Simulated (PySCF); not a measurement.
Results of a calculation; reference values are marked as such.
# CH7FGeNOSi

The system: CH7FGeNOSi, a small molecule (built as: C site whose three back bonds go to OSiH3, GeH3, F; end group NH); neutral, doublet. The structure, one conformer, was relaxed in the gas phase by PBE0-D3(BJ)/def2-SVP. No frequency run checks that it is a minimum.

SMILES: [NH][C](F)([GeH3])O[SiH3]

Coordinates in Å:
```
C1     -0.308    0.631   -0.319
O2      0.611   -0.187   -0.913
Si3     2.113   -0.489   -0.178
Ge4    -1.955   -0.519    0.125
F5     -0.741    1.555   -1.245
N6      0.073    1.137    0.895
H7      2.861    0.776    0.067
H8      1.946   -1.264    1.083
H9      2.820   -1.318   -1.190
H10    -1.500   -1.676    1.022
H11    -2.464   -1.024   -1.235
H12    -3.011    0.353    0.821
H13    -0.435    2.009    1.074
```

EPR values by unrestricted B3LYP, IGLO-III on C F N O Si, def2-TZVP-core on Ge, pcH-1 on H (-core: s and p functions uncontracted, three tight s functions added).

(1) Predict g and the largest hyperfine couplings. Where does the spin sit?

(2) How do the isotropic couplings move with BHandHLYP?

## Answers

(1) g = 2.0013, 2.0038, 2.0069. The spin sits on N6 (80 %, bonded to 1 C + 1 H) by Mulliken populations.
| atom | isotope | isotropic (MHz) | dipolar, principal values (MHz) |
| --- | --- | --- | --- |
| F5 | 19F | 180.9 | -64.7, -56.4, 121.2 |
| N6 | 14N | 25.6 | -35.0, -34.6, 69.6 |
| H13 | 1H | -48.4 | -41.5, -7.3, 48.8 |
| H11 | 1H | 83.3 | -2.8, 0.3, 2.5 |
| Ge4 | 73Ge | -63.9 | -17.3, 8.0, 9.3 |
| O2 | 17O | -34.4 | -9.1, 4.0, 5.1 |

(2) F5 180.9 to 168.2 MHz, N6 25.6 to 37.5 MHz, H13 -48.4 to -62.1 MHz, H11 83.3 to 73.9 MHz.

Hyperfine couplings lack scalar relativity, which matters from Cu on.

Time and hardware: of two timed runs behind this (inputs of 13 atoms), the shorter needed 3.7 min of wall time and the longer 4.1 min, on one thread of Arm Neoverse V1. The hosts were shared with other jobs.
